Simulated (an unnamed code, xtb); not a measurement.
Final energies of CH4F2Si, multiplicity 1 in kcal/mol relative to the start "C[SiH](F)F", each level at its own relaxed geometry (xtb for GFN2-xTB, else the unnamed code in def2-TZVP; correlated levels with the program's default frozen cores; the unnamed code runs restricted). An optimiser finds the nearest stationary point, so a lower structure may exist.

Each isomer stands in the conformation that its start led to.

MP2 started from a stationary point reached with PBE0/def2-TZVP, and so inherits that basin.

The structure taken as zero, at frozen-core MP2/def2-TZVP:

```xyz
8

F      1.1612     1.5693    -0.5840
F      1.5127    -0.9345    -0.9952
C     -0.9753    -0.1469     0.0607
Si     0.8461     0.1192    -0.0026
H     -1.4473     0.5827     0.7211
H     -1.2048    -1.1453     0.4373
H     -1.4174    -0.0459    -0.9317
H      1.5247     0.0015     1.2944
```
Charge 0, spin multiplicity 1.

```json
[
 {"start": "FC[SiH2]F", "ends at MP2 as": "same bonds (C1)", "GFN2-xTB": "44.6", "PBE": "63.1", "PBE0": "65.0", "MP2": "70.2"},
 {"start": "FC(F)[SiH3]", "ends at MP2 as": "same bonds (Cs)", "GFN2-xTB": "83.9", "PBE": "104.4", "PBE0": "108.2", "MP2": "117.7"},
 {"start": "C[SiH](F)F", "ends at MP2 as": "same bonds (Cs)", "GFN2-xTB": "0.0", "PBE": "0.0", "PBE0": "0.0", "MP2": "0.0"}
]
```
